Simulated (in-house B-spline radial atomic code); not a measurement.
Ionisation energies along the 20-electron series, configuration [Ar] 3d2, as differences of self-consistent energies. Dirac energy differences include first-order Breit, QED and recoil terms. NIST's values go from ground level to ground level; the uncertainty of those that are theory runs from under 0.1 % in few-electron ions to several per cent in heavy many-electron ones. Computed with an all-electron radial atomic-structure program (B-spline basis): Dirac-Hartree-Fock, average of the configuration, finite nuclei.

```tsv
ion	configuration after	ionisation energy (eV)	IE/(q+1)² (eV)	Breit and QED recoil part (eV)	tabulated value (eV)	tabulated kind	computed minus tabulated (eV)
Os56+	[Ar] 3d1	5518.3	1.6985	-3.3374	5575	tabulated theory	-57
Ir57+	[Ar] 3d1	?	?	?	?	tabulated theory	?
Pt58+	[Ar] 3d1	5895.5	1.6936	-3.7042	5959	tabulated theory	-64
Au59+	[Ar] 3d1	6088.8	1.6913	-3.8973	6156	tabulated theory	-67
Hg60+	[Ar] 3d1	6285.3	1.6891	-4.097	6356	tabulated theory	-71
Tl61+	[Ar] 3d1	6485.0	1.6871	-4.3034	6560	tabulated theory	-75
Pb62+	[Ar] 3d1	?	?	?	?	tabulated theory	?
Bi63+	[Ar] 3d1	6894.0	1.6831	-4.737	6977	tabulated theory	-83
Po64+	[Ar] 3d1	?	?	?	?	tabulated theory	?
At65+	[Ar] 3d1	7315.7	1.6795	-5.199	7410	tabulated theory	-94
Rn66+	[Ar] 3d1	7531.4	1.6778	-5.4408	7630	tabulated theory	-99
Fr67+	[Ar] 3d1	7750.3	1.6761	-5.6902	7850	tabulated theory	-100
Ra68+	[Ar] 3d1	7972.4	1.6745	-5.9472	8080	tabulated theory	-108
```

**Question.** Fill in the row of Ir57+.

**Answer.** ionisation energy (eV): 5705.3; IE/(q+1)² (eV): 1.696; Breit and QED recoil part (eV): -3.5176; tabulated value (eV): 5765; computed minus tabulated (eV): -60.

**Question.** Fill in the row of Pb62+.

**Answer.** ionisation energy (eV): 6687.9; IE/(q+1)² (eV): 1.685; Breit and QED recoil part (eV): -4.5167; tabulated value (eV): 6767; computed minus tabulated (eV): -79.

**Question.** Fill in the row of Po64+.

**Answer.** ionisation energy (eV): 7103.3; IE/(q+1)² (eV): 1.6812; Breit and QED recoil part (eV): -4.9644; tabulated value (eV): 7191; computed minus tabulated (eV): -88.

Where a p, d or f electron is removed, the computed value is a mean over both j, so part of the spin-orbit splitting enters the gap to the tabulated one, beside averaging over terms, missing correlation and the tabulated value's own uncertainty.

Cost: 26 timed runs behind this took 0.36 to 1.2 s of wall time each (median 0.51 s), on one thread (processor not recorded).
